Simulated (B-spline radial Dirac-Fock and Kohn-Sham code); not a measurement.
# How the binding energies of Sg¹²⁺ add up

System: Sg¹²⁺, [Rn] 5f8 (tabulated as the ground configuration, which this calculation does not bear out); nuclear rms radius 5.9666 fm (A = 269).

The run's input, task.json:

```json
{"items": [{
  "Z": 106,
  "q": 12,
  "cfg": [[1, 0, 2], [2, 0, 2], [2, 1, 6], [3, 0, 2], [3, 1, 6], [3, 2, 10], [4, 0, 2], [4, 1, 6], [4, 2, 10], [4, 3, 14], [5, 0, 2], [5, 1, 6], [5, 2, 10], [5, 3, 8], [6, 0, 2], [6, 1, 6]],
  "A": 269,
  "rrms": 5.9666,
  "do": ["binding"]
}]}
```

Launch: `python xray_run.py task.json out`

The computed values come from a radial finite-basis atomic code: Dirac-Fock energy differences between relaxed states, corrected for Breit and QED terms. No correlation. Energies are counted from the vacuum level.

All terms are in eV, carry their sign (relaxation lowers the binding energy) and add up to the binding energy; ⟨r⟩ is the mean radius of the orbital in the initial state.

| subshell | −ε (Koopmans) | relaxation | Breit | QED | binding energy | ⟨r⟩ (bohr) |
| --- | --- | --- | --- | --- | --- | --- |
| 1s | 166326.3 | -116.05 | -799.75 | -429.29 | 164981.2 | 0.011 |
| 2s | 33320.9 | -66.84 | -107.96 | -78.49 | 33067.7 | 0.045 |
| 2p1/2 | 32301.0 | -74.14 | -179.61 | -12.78 | 32034.5 | 0.035 |
| 2p3/2 | 24325.1 | -64.14 | -82.92 | -11.45 | 24166.6 | 0.048 |
| 3s | 9057.6 | -36.59 | -22.81 | -18.09 | 8980.1 | 0.118 |
| 3p1/2 | 8583.6 | -38.69 | -38.03 | -3.47 | 8503.4 | 0.109 |
| 3p3/2 | 6664.5 | -33.29 | -16.45 | -3.29 | 6611.4 | 0.131 |
| 3d3/2 | 5939.2 | -37.62 | -15.73 | 1.10 | 5887.0 | 0.112 |
| 3d5/2 | 5591.7 | -36.00 | -10.49 | 0.32 | 5545.5 | 0.118 |
| 4s | 2721.3 | -16.16 | -5.76 | -5.04 | 2694.3 | 0.253 |
| 4p1/2 | 2495.7 | -16.55 | -9.70 | -0.83 | 2468.6 | 0.249 |
| 4p3/2 | 1955.1 | -13.81 | -3.55 | -0.83 | 1936.9 | 0.289 |
| 4d3/2 | 1604.3 | -14.42 | -3.00 | 0.36 | 1587.3 | 0.281 |
| 4d5/2 | 1511.7 | -13.70 | -1.66 | 0.15 | 1496.5 | 0.292 |
| 4f5/2 | 1050.7 | -15.19 | -0.46 | 0.38 | 1035.4 | 0.273 |
| 4f7/2 | 1024.4 | -14.79 | 0.15 | 0.29 | 1010.1 | 0.278 |
| 5s | 851.7 | -5.52 | -1.49 | -1.40 | 843.3 | 0.506 |
| 5p1/2 | 752.0 | -5.35 | -2.47 | -0.19 | 744.0 | 0.518 |
| 5p3/2 | 602.9 | -4.07 | -0.76 | -0.19 | 597.9 | 0.594 |
| 5d3/2 | 453.1 | -3.66 | -0.52 | 0.12 | 449.0 | 0.633 |
| 5d5/2 | 430.3 | -3.35 | -0.20 | 0.07 | 426.8 | 0.657 |
| 5f | 255.8 | -2.43 | 0.16 | 0.09 | 253.6 | 0.769 |
| 6s | 305.2 | -0.88 | -0.39 | -0.38 | 303.5 | 1.003 |
| 6p1/2 | 264.9 | -0.84 | -0.62 | -0.04 | 263.4 | 1.054 |
| 6p3/2 | 225.9 | -0.53 | -0.17 | -0.04 | 225.1 | 1.203 |

For the deepest level, K (1s), the Breit terms make up -0.485 % of the binding energy, QED -0.260 % and orbital relaxation -0.070 %.

Spin-orbit splittings: 2p 7867.9 eV, 3p 1892.0 eV, 3d 341.5 eV, 4p 531.8 eV, 4d 90.79 eV, 4f 25.35 eV, 5p 146.2 eV, 5d 22.27 eV.

Going to the tabulated ground configuration of the next ion removes an electron from O6,7 (5f), computed at 253.6 eV. NIST lists 251 ± 3 eV as the ionisation energy of this species (theoretical), -2.64 eV from the computed value, within the stated uncertainty.
